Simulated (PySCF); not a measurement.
# Ionisation energy of At by level of theory

At [Xe] 4f14 5d10 6s2 6p5 (2P) → At⁺ [Xe] 4f14 5d10 6s2 6p4 (3P), as a difference of total energies. Calculation: PySCF 2.14, in aug-cc-pVDZ-PP with ECP60MDF; a scalar-relativistic core potential. Correlated levels: valence: 5s2 5p6 5d10 frozen. The calculations carry no spin-orbit coupling.

| method | ionisation energy (eV) |
| --- | --- |
| UHF | 9.027 |
| MP2 (valence) | 9.557 |
| SCS-MP2 (valence) | 9.541 |
| CCSD (valence) | 9.570 |
| CCSD(T) (valence) | 9.584 |
| CCSDT (valence) | 9.586 |

Problem. How much does correlation contribute at CCSD(T) (valence)?

Solution. 9.584 − (9.027) = 0.557 eV, measured against UHF.

Spin-orbit coupling is strong in these open shells (close to jj coupling). The scalar numbers leave it out and a first-order estimate fails, so it can dominate the gap to the real levels.

Errors of the correlated levels include the incompleteness of this basis and the frozen core.

For comparison: 9.318 eV (measured; NIST Atomic Spectra Database, ionization energies).
